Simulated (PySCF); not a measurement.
`[SiH3]C#C[SiH3]` (C2H6Si2): bond dissociation enthalpies at several levels

Atom numbers as in the mapped SMILES `[SiH3:1][C:2]#[C:3][SiH3:4]`.

All levels share the PBE0-D3(BJ)/def2-SVP structures and the PBE0-D3(BJ)/def2-SVP thermal terms; only the single-point energies (PySCF) change. Values are bond dissociation enthalpies (298 K, kJ/mol).

```csv
level,Si1–H,time
"r2SCAN-D3(BJ)/def2-TZVP (grid 1, conv 1e-06)",355,25 s
"M06-2X/def2-SVP (grid 3, damp 0.5)",363,26 s
M06-2X/def2-TZVP,366,–
M06-L/6-31+G*,369,31 s
```

Times are wall times for all single points of a level on 1 thread of Arm Neoverse V1, a shared host; the dash marks the run that also made the structures. M06-L, r2SCAN ran on a slower path of this set-up, which computes the density-fitting integrals anew in every SCF cycle while the other levels store them. So the times needn't show the usual order of cost, and those levels read slower than they are.

The spread: 14 kJ/mol, from 355 to 369.

Known limits: radicals beside a multiple bond are drawn in one resonance form, and their spin spreads.
